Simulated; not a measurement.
C₂₈H₃₄, a nanocrystal cut from hexagonal diamond. The state is a singlet with charge 0. Geometry PBE-D4/def2-SVP, basis def2-SVP.

```xyz
62

C    -2.067    2.384   -1.452
C    -0.847    3.161   -0.951
C     0.879    1.881   -2.334
C     0.417    2.285   -0.906
C    -2.256    1.076   -0.666
C    -2.637    1.368    0.816
C    -0.580   -0.196   -2.184
C     0.823    0.363   -2.509
C    -0.977    0.193   -0.710
C     0.195    0.998   -0.061
C    -1.582    0.798    1.767
C    -0.175    1.331    1.433
C     1.838   -0.299   -1.560
C     1.484    0.099   -0.082
C     2.655    0.833    0.598
C     0.874    0.726    2.382
C     2.270    1.262    2.037
C    -0.580   -1.719   -2.383
C    -1.210   -1.084    0.137
C    -1.564   -0.729    1.621
C     0.421   -2.348   -1.401
C     1.819   -1.821   -1.760
C     0.049   -1.986    0.086
C     1.187   -1.172    0.749
C    -0.545   -1.377    2.570
C     0.838   -0.803    2.229
C    -0.204   -3.255    0.916
C    -0.550   -2.900    2.387
H    -2.984    3.005   -1.368
H    -1.954    2.163   -2.534
H    -0.658    4.045   -1.597
H    -1.054    3.571    0.061
H     0.247    2.375   -3.103
H     1.917    2.228   -2.522
H     1.215    2.879   -0.415
H    -3.071    0.491   -1.146
H    -2.744    2.461    0.981
H    -3.624    0.922    1.061
H    -1.312    0.254   -2.888
H     1.082    0.097   -3.558
H    -1.831    1.065    2.817
H    -0.169    2.434    1.573
H     2.850    0.091   -1.801
H     2.966    1.705   -0.013
H     3.527    0.145    0.606
H     0.614    0.998    3.428
H     2.269    2.368    2.132
H     3.008    0.885    2.775
H    -0.284   -1.960   -3.426
H    -1.597   -2.138   -2.247
H    -2.064   -1.640   -0.302
H    -2.576   -1.120    1.862
H     0.402   -3.453   -1.511
H     2.049   -2.061   -2.821
H     2.606   -2.316   -1.156
H     2.104   -1.796    0.757
H    -0.806   -1.120    3.619
H     1.592   -1.251    2.912
H    -1.025   -3.835    0.440
H     0.700   -3.899    0.863
H    -1.547   -3.301    2.667
H     0.179   -3.359    3.087
```

```csv
run,HOMO (eV),LUMO (eV)
A,-5.52,0.03
B,-6.63,1.15
C,-5.64,0.72
D,-5.44,0.28
E,-8.83,2.76
```

Single mean-field runs in def2-SVP are fitted with def2-universal-jkfit.

**Question.** The runs used LDA (SPW92), PBE, PBE0, r2SCAN, ωB97M-V. Estimate which is which.

**Answer.** A LDA (SPW92) (0 % exact exchange); B PBE0 (25 % exact exchange); C r2SCAN (0 % exact exchange); D PBE (0 % exact exchange); E ωB97M-V (range-separated). Exact exchange lowers occupied and raises empty levels; among semilocal functionals meta-GGAs tend to open the gap a little, and such runs are hard to tell apart. The gap grows from 5.55 eV (LDA (SPW92)) to 11.59 eV (ωB97M-V).

Run times: 5 timed runs behind this (inputs of 62 atoms) took 7.5 to 17 s of wall time each (median 11 s), on one NVIDIA H100 GPU, with 2 threads of AMD EPYC 7R13. Of these: PBE-D4/def2-SVP single point, 11 s; wB97M-V/def2-SVP single point, 17 s. Launch command: `dft run in.yaml --threads 2 --pin off --events-out ev --progress --plain --max-ram 32768MiB --backend cuda --devices 0, --max-vram 18GiB`. The times give a sense of scale, and aren't a controlled comparison. The hosts and some GPUs were shared, so the times are rough. The program was a development build.
